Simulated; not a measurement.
Reaction (redistribution): `C[Si@H](O)[Si@H](O)F` + `[SiH3]OC1CO1` → `C[SiH](O)O[SiH3]` + `O[Si@@H](F)[C@@H]1CO1`

Computed with an electronic-structure code on PBE0-D4/def2-TZVP structures; ΔE is electronic, products minus reactants. CBS: MP2 limit from def2 TZ/QZ plus the TZ coupled-cluster correction, frozen cores. DFT in def2-TZVPP. B3LYP here is the variant with VWN-RPA as its local correlation; programs differ in this. One conformer a species, not always the lowest.

```csv
level,ΔE (eV),difference from CCSD(T)/CBS
r2SCAN-D4,-2.03,0.11
B3LYP-D4,-2.03,0.11
ωB97M-V,-2.11,0.03
B2PLYP,-2.12,0.02
PBE0,-1.90,0.24
B3LYP,-2.03,0.11
HF/def2-TZVPP,-2.23,-0.09
MP2/def2-TZVPP,-2.23,-0.09
CCSD/def2-TZVPP,-2.15,-0.01
MP2/def2-QZVPP,-2.26,-0.12
CCSD(T)/CBS,-2.14,0
```

Largest T1 diagnostic among the species: 0.012.

From PBE to PBE0 (25 % exact exchange), in def2-TZVPP and without D4, ΔE moves by −0.12 eV.

CCSD(T)/CBS has its own doubt, a few kJ/mol and more with outer-core shells, so smaller differences from it don't rank the levels.

Wall-clock time of a run on species here: PBE0-D4/def2-TZVP vibrational analysis, 2.7 min. It ran on one NVIDIA H100 GPU, with 2 threads (processor not recorded). Shared GPU; development build.
